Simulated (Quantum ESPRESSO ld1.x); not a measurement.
Values are calculated unless marked as measured or tabulated.
Task: The aim is the uranium ion U2+ in [Rn] 5f4. This ld1.x (Quantum ESPRESSO 7.5) run was made with `OMP_NUM_THREADS=1 ld1.x < ld1.in > ld1.out`. Can the result be used? Name any fault.

```
 &input
    zed=92.0,
    iswitch=1,
    rel=1,
    dft='PW',
    config='[Rn] 5f',
    verbosity='high',
    prefix='ld1',
    max_out_wfc=37,
    file_charge='ld1.rho',
 /
```

Output (excerpt):

```
     Program LD1 v.7.5 starts

 %%%%%%%%%%%%%%%%%%%%%%%%%%%%%%%%%%%%%%%%%%%%%%%%%%%%%%%%%%%%%%%%%%%%%%%%%%%%%%
     Error in routine el_config (16):
     no occupancy field?
 %%%%%%%%%%%%%%%%%%%%%%%%%%%%%%%%%%%%%%%%%%%%%%%%%%%%%%%%%%%%%%%%%%%%%%%%%%%%%%

     stopping ...
```

Result: No (refused). The line at issue: config='[Rn] 5f'. The program stops in el_config with "no occupancy field?": each term needs its occupation. The sound input gives -27964.442 hartree.
